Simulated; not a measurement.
System: H3O (charge 0, doublet). SMILES: O.[H]
Structure (B3LYP-D3(BJ)/def2-TZVP minimum search):
```xyz
4

O      0.2540     0.2696     0.0104
H     -0.6053    -0.1667    -0.0041
H      0.8995    -0.4438    -0.0240
H     -2.3263    -1.5462    -0.0550
```
Charge 0, spin multiplicity 2.

Quantity: atomisation energy (electronic, to ground-state atoms), in kJ/mol. Valence correlation only, unless marked. UHF or UKS for open shells. No spin-orbit coupling. No relativistic terms. The coupled-cluster limit lacks core correlation, which all-electron functionals hold. CBS(X,Y): correlation extrapolated as X^-3; Hartree-Fock from the larger set.

```csv
level,program,atomisation energy (kJ/mol)
HF/def2-QZVPP,unnamed code,648.3
r2SCANh-D4/def2-TZVPD,unnamed code + dftd4,947.6
RI-MP2/def2-QZVPP,unnamed code,981.6
```

Q: Estimate the value at CCSD(T)/CBS(aug-cc-pVTZ,aug-cc-pVQZ) as computed with an electronic-structure code.

A: 975.6 kJ/mol, so RI-MP2/def2-QZVPP differs from it by 6.0 kJ/mol.
